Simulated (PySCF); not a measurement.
How do the members of this family differ from one of them?

PySCF, B3LYP/def2-SVPD, density fitting, gas phase; each molecule at its own GFN2-xTB geometry, one conformer. Singlet excitations by full TDDFT with frozen cores and triplets by Tamm–Dancoff TDDFT. 

Torsions of the conformers computed, which needn't be the lowest (atom-mapped SMILES):
- `[CH2:1]=[CH:2][C@@H:3]([SiH3:4])[Cl:5]`: C1–C2–C3–Si4 112°
- `[CH2:1]=[CH:2][C@@H:3]([Cl:4])[SiH2:5][O:6][CH3:7]`: C1–C2–C3–Cl4 130°, C2–C3–Si5–O6 63°, C3–Si5–O6–C7 -179°
- `[CH2:1]=[CH:2][C@@H:3]([Cl:4])[SiH2:5][SiH2:6][OH:7]`: C1–C2–C3–Cl4 134°, C2–C3–Si5–Si6 -176°, C3–Si5–Si6–O7 -166°, H–O7–Si6–Si5 180°
- `[CH2:1]=[CH:2][SiH2:3][C@H:4]([Cl:5])[SiH2:6][OH:7]`: C1–C2–Si3–C4 8°, C2–Si3–C4–Cl5 -171°, Si3–C4–Si6–O7 177°, H–O7–Si6–C4 -49°
- `[CH2:1]=[CH:2][C@H:3]([F:4])[SiH2:5][OH:6]`: C1–C2–C3–F4 14°, C2–C3–Si5–O6 60°, H–O6–Si5–C3 38°
- `[CH3:1][CH2:2][C@@H:3]([Cl:4])[SiH2:5][OH:6]`: C1–C2–C3–Cl4 65°, C2–C3–Si5–O6 -177°, H–O6–Si5–C3 46°
- `[CH2:1]=[CH:2][C@H:3]([Cl:4])[CH2:5][OH:6]`: C1–C2–C3–Cl4 -109°, C2–C3–C5–O6 57°, H–O6–C5–C3 54°
- `[CH2:1]=[CH:2][Si@H:3]([Cl:4])[SiH2:5][OH:6]`: C1–C2–Si3–Cl4 8°, C2–Si3–Si5–O6 -71°, H–O6–Si5–Si3 -63°

Reference: `C=C[C@@H]([SiH3])Cl`, with HOMO energy -7.39 eV, LUMO energy -0.80 eV, lowest singlet excitation 5.90 eV, lowest triplet excitation 4.28 eV, mean polarisability 80.6 au and dipole moment 1.83 D.

Changes against it:

| molecule | Δ HOMO energy (eV) | Δ LUMO energy (eV) | Δ lowest singlet excitation (eV) | Δ lowest triplet excitation (eV) | Δ mean polarisability (au) | Δ dipole moment (D) |
| --- | --- | --- | --- | --- | --- | --- |
| C=C[C@H](F)[SiH2]O | +0.21 | +0.43 | +0.05 | +0.13 | -12.4 | -0.93 |
| CC[C@@H](Cl)[SiH2]O | -0.33 | +0.56 | +0.54 | +1.60 | +0.4 | -0.44 |
| Cl[C@@H]1C=CO[SiH2]1 | +0.53 | +0.07 | -0.51 | -0.23 | -5.5 | -0.12 |
| C=C[C@H](Cl)CO | -0.32 | -0.07 | +0.22 | +0.09 | -10.6 | -0.16 |
| C=C[Si@H](Cl)[SiH2]O | -0.09 | -0.40 | -0.53 | +0.04 | +16.2 | -0.27 |

Rows whose labels were lost:

```json
{"row": "P", "Δ HOMO energy (eV)": "+0.19", "Δ LUMO energy (eV)": "-0.13", "Δ lowest singlet excitation (eV)": "-0.33", "Δ lowest triplet excitation (eV)": "-0.04", "Δ mean polarisability (au)": "+31.8", "Δ dipole moment (D)": "-0.16"}
{"row": "Q", "Δ HOMO energy (eV)": "-0.35", "Δ LUMO energy (eV)": "-0.10", "Δ lowest singlet excitation (eV)": "+0.03", "Δ lowest triplet excitation (eV)": "+0.12", "Δ mean polarisability (au)": "+24.7", "Δ dipole moment (D)": "-0.45"}
{"row": "R", "Δ HOMO energy (eV)": "+0.14", "Δ LUMO energy (eV)": "+0.11", "Δ lowest singlet excitation (eV)": "+0.03", "Δ lowest triplet excitation (eV)": "-0.01", "Δ mean polarisability (au)": "+14.1", "Δ dipole moment (D)": "+0.78"}
```

Question: Which row belongs to which of `C=C[C@@H](Cl)[SiH2]OC`, `C=C[C@@H](Cl)[SiH2][SiH2]O` and `C=C[SiH2][C@H](Cl)[SiH2]O`?

Answer: P = `C=C[C@@H](Cl)[SiH2][SiH2]O`, Q = `C=C[SiH2][C@H](Cl)[SiH2]O` and R = `C=C[C@@H](Cl)[SiH2]OC`. P and Q are told apart most clearly by the mean polarisability (+31.8 against +24.7 au); P and R are told apart most clearly by the mean polarisability (+31.8 against +14.1 au); Q and R are told apart most clearly by the mean polarisability (+24.7 against +14.1 au).

Question: Which row has the smallest HOMO–LUMO gap and which the largest, and does the HOMO or the LUMO shift more there?

Answer: Smallest, counted from the reference: `Cl[C@@H]1C=CO[SiH2]1`, -0.46 eV (HOMO +0.53, LUMO +0.07), the larger shift being that of the HOMO. Largest: `CC[C@@H](Cl)[SiH2]O`, +0.89 eV (HOMO -0.33, LUMO +0.56), the larger shift being that of the LUMO.

Question: Fit a straight line for the change of the LUMO energy against that of the lowest singlet excitation over the labelled rows, and test it on P, Q and R.

Answer: Over the 5 labelled rows the slope is 0.586 eV/eV, the intercept +0.14 eV, r = 0.71 and the standard error 0.32 eV. P: predicted -0.05, computed -0.13 eV; Q: predicted +0.16, computed -0.10 eV; R: predicted +0.16, computed +0.11 eV. The mean miss is 0.13 eV, against 0.16 eV for guessing the labelled rows' mean: the line helps only a little.

Time and hardware: 9 timed runs behind this (TDDFT B3LYP/def2-SVPD; inputs of 11 to 16 atoms) took 23 s to 2 min of wall time each (median 44 s), on one thread of various Arm Neoverse and Intel Xeon processors. The hosts were shared, so the times are rough.
